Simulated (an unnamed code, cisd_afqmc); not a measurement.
Species: GaO, charge 0, doublet. GaO (SMILES [O]=[Ga], doublet).
B3LYP-D3(BJ)/def2-TZVP minimum from the unnamed code:
```
O
Ga 1 1.7210
```
Charge 0, spin multiplicity 2.

Atomisation energy term by term, kcal/mol (programs: unnamed code, cisd_afqmc). Open shells are spin-unrestricted; no spin-orbit coupling. Correlated methods leave the cores frozen (noble-gas shells, and filled d and f shells in the p block). No relativity. The Monte Carlo rows (phaseless AFQMC, CISD trial, step 0.005/hartree) carry one-sigma bars that omit the constraint's bias. Outlying blocks are dropped, and bars are widened where a walk drifts. Over all cases where full CI ran beside it in this data, AFQMC minus full CI had a median of +0.1 mEh and passed +0.4 mEh in a tenth of the cases. CBS(X,Y): correlation extrapolated as X^-3, Hartree-Fock from the larger set (Q,5: extrapolated as (X+1)exp(-9√X)). A bracket is a step between two methods taken in the basis named. For partners of very few electrons the exact lower level stands in for a higher one. The UHF reference of GaO ([O]=[Ga], doublet) is spin-contaminated (<S^2> up to 0.05 over the pure value in the sets run). The determinant of GaO ([O]=[Ga], doublet) is a saddle point of the SCF energy; a lower one exists, which strains HF and MP2.

```
term                                                basis  kcal/mol
-----------------------  --------------------------------  --------
Hartree-Fock                         CBS(cc-pVQZ,cc-pV5Z)     39.13
CCSD correlation                     CBS(cc-pVQZ,cc-pV5Z)     53.53
(T)                                  CBS(cc-pVQZ,cc-pV5Z)      6.97
CCSDT(Q) - CCSD(T)                                cc-pVQZ      2.29
CCSDTQ - CCSDT(Q)                                 cc-pVDZ     -0.60
minus zero-point energy  B3LYP-D3(BJ)/def2-TZVP, harmonic     -1.02
sum: D0                                                       100.3
```

The step beyond CCSD(T) by other levels: CCSDTQ in cc-pVDZ 1.97; AFQMC/CISD in cc-pVDZ 0.35 ± 0.26; CCSDT(Q) in cc-pVDZ 2.57; CCSDT(Q) in cc-pVTZ 2.32 kcal/mol.
